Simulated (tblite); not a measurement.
Species: C5H9B2Cl3.
Numbering: `[BH2:1][CH2:2][C@@H:3]1[C@@H:4]([BH2:5])[C@@H:6]1[C:7]([Cl:8])([Cl:9])[Cl:10]` (hydrogens: H11, H12 on B1; H13, H14 on C2; H15 on C3; H16 on C4; H17, H18 on B5; H19 on C6)

Computed with GFN2-xTB (tblite), gas phase: L-BFGS steps from a force-field or distance-geometry start until the largest atomic force falls under 0.01 eV/Å.

Step 4: E = -853.4278 eV
```
atom  x, y, z in Å  |  force x, y, z in eV/Å
B1     -2.1120   -1.6679   -0.6381   -0.060  -0.019   0.020
C2     -0.6027   -1.4657   -0.2469    0.032  -0.160   0.016
C3     -0.3837   -0.1633    0.4857   -0.018  -0.014   0.002
C4     -0.1217    1.1058   -0.2641    0.011   0.042   0.019
B5     -0.8181    2.4181    0.1917   -0.040   0.092   0.003
C6      0.9698    0.5082    0.5918    0.038  -0.074  -0.024
C7      2.2289   -0.0964    0.0579    0.138  -0.078  -0.219
Cl8     2.5425   -1.7203    0.7549   -0.065   0.029   0.064
Cl9     3.6405    0.9147    0.4745   -0.034   0.116   0.098
Cl10    2.2750   -0.2783   -1.7185   -0.123   0.002   0.063
H11    -2.6838   -2.6014   -0.2419   -0.118  -0.103  -0.048
H12    -2.6576   -0.8839   -1.3053   -0.014   0.081  -0.021
H13    -0.2243   -2.2909    0.3553    0.053  -0.004   0.122
H14    -0.0066   -1.4539   -1.1611    0.022   0.017  -0.033
H15    -0.9973   -0.0412    1.3682   -0.025  -0.199   0.150
H16    -0.0201    0.9277   -1.3251    0.080   0.149  -0.155
H17    -1.9822    2.4630    0.2173   -0.096   0.050  -0.112
H18    -0.1921    3.3210    0.5789    0.058   0.078   0.029
H19     1.1360    1.0139    1.5353    0.162  -0.007   0.026
```

Step 5: E = -853.4359 eV
```
atom  x, y, z in Å  |  force x, y, z in eV/Å
B1     -2.1131   -1.6684   -0.6370   -0.119  -0.034  -0.013
C2     -0.6047   -1.4687   -0.2470    0.076  -0.170   0.104
C3     -0.3839   -0.1662    0.4839   -0.017   0.072   0.009
C4     -0.1228    1.1076   -0.2644    0.013  -0.005   0.130
B5     -0.8195    2.4221    0.1901   -0.010   0.031   0.010
C6      0.9689    0.5057    0.5889    0.116  -0.043  -0.002
C7      2.2330   -0.0977    0.0530   -0.006  -0.021  -0.093
Cl8     2.5401   -1.7192    0.7562   -0.036   0.009   0.067
Cl9     3.6394    0.9185    0.4774   -0.024   0.101   0.079
Cl10    2.2703   -0.2781   -1.7138   -0.083  -0.012  -0.054
H11    -2.6871   -2.6041   -0.2437   -0.096  -0.060  -0.060
H12    -2.6579   -0.8814   -1.3059    0.014   0.037   0.020
H13    -0.2209   -2.2914    0.3592    0.007   0.029   0.070
H14    -0.0072   -1.4525   -1.1573    0.051  -0.012  -0.112
H15    -0.9955   -0.0488    1.3685   -0.023  -0.169   0.146
H16    -0.0171    0.9333   -1.3234    0.064   0.129  -0.228
H17    -1.9835    2.4641    0.2138   -0.095   0.065  -0.110
H18    -0.1909    3.3223    0.5800    0.044   0.081   0.023
H19     1.1425    1.0121    1.5318    0.124  -0.030   0.014
```

**Question.** Estimate the geometry and energy of step 6. (The exact step hangs on the optimiser's Hessian estimate; all steps are aligned on step 5, rigid shifts and turns removed.)

**Answer.** E = -853.4453 eV, largest force 0.201 eV/Å
```
atom  x, y, z in Å  |  force x, y, z in eV/Å
B1     -2.1167   -1.6699   -0.6358   -0.104  -0.049  -0.030
C2     -0.6058   -1.4749   -0.2458    0.078  -0.085   0.118
C3     -0.3846   -0.1689    0.4823    0.014   0.108   0.021
C4     -0.1237    1.1096   -0.2633    0.023  -0.054   0.150
B5     -0.8215    2.4281    0.1885    0.024  -0.039   0.021
C6      0.9703    0.5018    0.5856    0.101   0.012   0.014
C7      2.2379   -0.0996    0.0451   -0.148   0.046   0.087
Cl8     2.5363   -1.7177    0.7594    0.009  -0.007   0.055
Cl9     3.6375    0.9256    0.4828   -0.024   0.059   0.032
Cl10    2.2626   -0.2781   -1.7095   -0.020  -0.028  -0.190
H11    -2.6934   -2.6088   -0.2473   -0.071  -0.006  -0.075
H12    -2.6580   -0.8773   -1.3063    0.044  -0.017   0.069
H13    -0.2161   -2.2920    0.3662   -0.033   0.037   0.017
H14    -0.0072   -1.4512   -1.1547    0.043  -0.061  -0.130
H15    -0.9933   -0.0623    1.3719    0.007  -0.112   0.102
H16    -0.0120    0.9435   -1.3251    0.027   0.112  -0.165
H17    -1.9872    2.4668    0.2070   -0.050   0.082  -0.106
H18    -0.1885    3.3257    0.5817    0.004   0.059   0.006
H19     1.1535    1.0089    1.5275    0.076  -0.057   0.004
```

The energy changes by -0.0095 eV. The first-order estimate −F·Δx gives -0.0140 eV and the mean of the old and new forces, exact on a quadratic surface, -0.0095 eV. The step makes an angle of 46° with the force vector and moves no atom by more than 0.014 Å.

The cost below is that of the whole relaxation. Hardware: Arm Neoverse N1, one thread, shared host with 64 logical CPUs at a one-minute load of 60. Cost: 2.3 s of wall time.
